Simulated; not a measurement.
Reactions of `O=C[TeH]`.

Computed with an electronic-structure code on PBE0-D4/def2-TZVP structures; ΔE is electronic, products minus reactants. CBS: MP2 limit from def2 TZ/QZ plus the TZ coupled-cluster correction, frozen cores. This one scheme is used for every species. Functionals use def2-TZVPP. Elements past krypton have def2 core potentials. For Sb, Te outer-core shells are correlated without core-valence functions, which leaves a few kJ/mol of doubt a bond. One conformer a species, not always the lowest.

| reaction | CCSD(T)/CBS(def2) (kJ/mol) |
| --- | --- |
| `O=C[TeH]` + `CNC` → `CNC[TeH]` + `C=O` | ? |
| `O=C[TeH]` + `[SiH3]OCS` → `SC[TeH]` + `O=CO[SiH3]` | -85 |
| `O=C[TeH]` + PH₃ → `P[TeH]` + `C=O` | ? |
| `O=C[TeH]` + `N=CS` → `N=C(S)[TeH]` + `C=O` | 26 |
| `O=C[TeH]` + NH₃ → `NC=O` + H₂Te | -38 |
| `O=C[TeH]` + `[SbH3]` → `[SbH2][TeH]` + `C=O` | -85 |
| `O=C[TeH]` + `CO[SiH3]` → `[SiH3]OC[TeH]` + `C=O` | 29 |
| `O=C[TeH]` + `CC[SiH3]` → `CC([SiH3])[TeH]` + `C=O` | 22 |

(1) Fill in the missing values. (Best estimate.)

Largest T1 diagnostic: 0.016, for `O=C[TeH]`.

## Answers

(1) The calculation gave: `O=C[TeH]` + `CNC` → `CNC[TeH]` + `C=O`: +30.1 kJ/mol; `O=C[TeH]` + PH₃ → `P[TeH]` + `C=O`: -34.2 kJ/mol.

Wall times of runs on species here (3 to 12 atoms): PBE0-D4/def2-TZVPP single point (20 runs), 0.25 to 3.6 s each; PBE0-D4/def2-TZVP vibrational analysis (17 runs), 1.5 s to 2.3 min each. They ran on 2 to 4 threads of various AMD EPYC, Arm Neoverse and Intel Xeon processors (where recorded). Some hosts were shared with other jobs. The program was a development build.
